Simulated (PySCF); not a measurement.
**Telling isomers of C10H14 apart by NMR**

[PySCF: geometry: GFN2-xTB; PBE0/pcSseg-1 with gauge-including orbitals; non-relativistic Hamiltonian; one conformer; in vacuum; rapidly exchanging positions averaged]

Shifts are taken against calculated references (same method and geometry level): $^{1}$H, $^{13}$C vs TMS. Where no couplings were computed, multiplicities follow the n + 1 count of equivalent neighbours, and m marks all less simple cases (inequivalent or close neighbours, rings, F or P nearby). Shifts are as computed. Against solution values, carbons near 30 ppm lie about +3 ppm off and those near 130 ppm about +5 ppm. Of 1211 compounds with measured shifts, 218 miss one by over three times the rms of a fit or turn the order of signals round; such compounds aren't used in these exercises.

(1) Tabulate the signals of `CC(C)(C)c1ccccc1`, `C=C[C@@H]1C[C@@H]2C=C[C@H]1CC2` and their relative energies.

(2) What is the quickest way to tell CC(C)(C)c1ccccc1 from C=C[C@@H]1C[C@@H]2C=C[C@H]1CC2?

Answers

(1) 
```json
{"SMILES": "CC(C)(C)c1ccccc1", "carbon types": "2×C 5×CH 3×CH3", "δC": "156.4, 133.7, 131.1, 130.7, 36.5, 33.3", "δH": "7.66 (m, 2H), 7.63 (m, 2H), 7.50 (m, 1H), 1.34 (s, 9H)", "E rel. (kcal/mol)": "0.0"}
{"SMILES": "C=C[C@@H]1C[C@@H]2C=C[C@H]1CC2", "carbon types": "6×CH 4×CH2", "δC": "155.6, 143.7, 142.0, 117.1, 48.2, 40.2, 37.2, 33.9, 29.3, 26.9", "δH": "6.70 (m, 1H), 6.59 (m, 1H), 5.80 (m, 1H), 5.18 (m, 1H), 5.01 (m, 1H), 2.49 (m, 1H), 2.39 (m, 1H), 2.17 (m, 1H), 1.82 (m, 1H), 1.62 (m, 1H), 1.45 (m, 1H), 1.31 (m, 1H), 1.27 (m, 1H), 1.00 (m, 1H)", "E rel. (kcal/mol)": "28.6"}
```

Energies are electronic energies at PBE0/pcSseg-1 on these geometries, without zero-point or thermal terms, each for the one conformer computed, which needn't be the lowest.

(2) Count the carbon signals: 6 against 10. The first has a substituted aromatic carbon (C) at 156.4 ppm, the second a terminal =CH2 carbon at 117.1 ppm. Their most deshielded carbons lie at 156.4 and 155.6 ppm. In the proton spectra the most deshielded non-exchanging signals are 7.66 (m, 2H) and 6.70 (m, 1H).

Of two timed runs behind this (PBE0/pcSseg-1 NMR shielding; inputs of 24 atoms), the shorter took 1.7 min of wall time and the longer 2.6 min, on one thread (processor not recorded).
